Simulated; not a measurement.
Reactions of CH₄BrFSi, SMILES `C[SiH](F)Br`.

Gas-phase electronic energies from the program, PBE0-D4/def2-TZVP geometries. CCSD(T)/CBS is the MP2 limit (def2-TZVPP, def2-QZVPP) plus CCSD(T) − MP2 in def2-TZVPP, frozen cores. This one scheme is used for every species, atoms too. DFT in def2-TZVPP. B3LYP here is the variant with VWN-RPA as its local correlation; programs differ in this. No spin–orbit coupling; open shells (•) take unrestricted orbitals. Spin–orbit coupling would lower the free atoms: clearly for Br. For Br outer-core shells are correlated without core-valence functions, so the limit isn't a true one: a few kJ/mol of doubt a bond, and 10 to 20 or more in all where bonds break to atoms. Scalar relativity is left out up to krypton. Each species was taken in one conformer, which may not be the lowest.

| reaction | B3LYP-D4 (kcal/mol) | MP2/CBS(def2) (kcal/mol) | CCSD(T)/CBS(def2) (kcal/mol) |
| --- | --- | --- | --- |
| `C[SiH](F)Br` + `F[Si](F)(F)CS` → `C[SiH](F)CS` + `F[Si](F)(F)Br` | 4.1 | 3.5 | 3.7 |
| `C[SiH](F)Br` → Br• + `C[SiH]F`• | 99.7 | 111.5 | 107.1 |
| `C[SiH](F)Br` → `FBr` + `C[SiH]` | 167.0 | 183.1 | 173.6 |
| `C[SiH](F)Br` + `CNBS` → `CN[SiH](F)Br` + `CBS` | 12.6 | 12.3 | 12.4 |
| `C[SiH](F)Br` → HBr + `C[Si]F` | 69.6 | 77.6 | 72.3 |
| `C[SiH](F)Br` + NH₃ → `N[SiH](F)Br` + CH₄ | -16.1 | -15.8 | -15.3 |
| `C[SiH](F)Br` + `CCO` → `CCO[SiH](C)F` + HBr | -3.9 | -1.7 | -2.7 |
| `C[SiH](F)Br` + `C=[CH][Al]([Cl])[Cl]` → `C[Si](F)(Cl)Br` + `C=[CH][AlH][Cl]` | 14.7 | 15.1 | 15.3 |
| `C[SiH](F)Br` + H₂O → `C[SiH](O)Br` + H–F | 9.8 | 9.0 | 9.5 |
| `C[SiH](F)Br` + `BO` → `BO[SiH](C)F` + HBr | -1.3 | 0.6 | -0.6 |

Largest T1 diagnostic: 0.014, for `BO`.

Wall-clock times of runs on species here (2 to 15 atoms): PBE0-D4/def2-TZVPP single point (25 runs), 0.15 to 6.5 s each on 2 to 4 threads, plus one NVIDIA H100 GPU for one of the runs; PBE0-D4/def2-TZVP vibrational analysis (20 runs), 0.8 s to 4.3 min each on 2 to 4 threads. They ran on various AMD EPYC, Arm Neoverse and Intel Xeon processors (where recorded). Some hosts and some GPUs were shared, and the program was a development build.
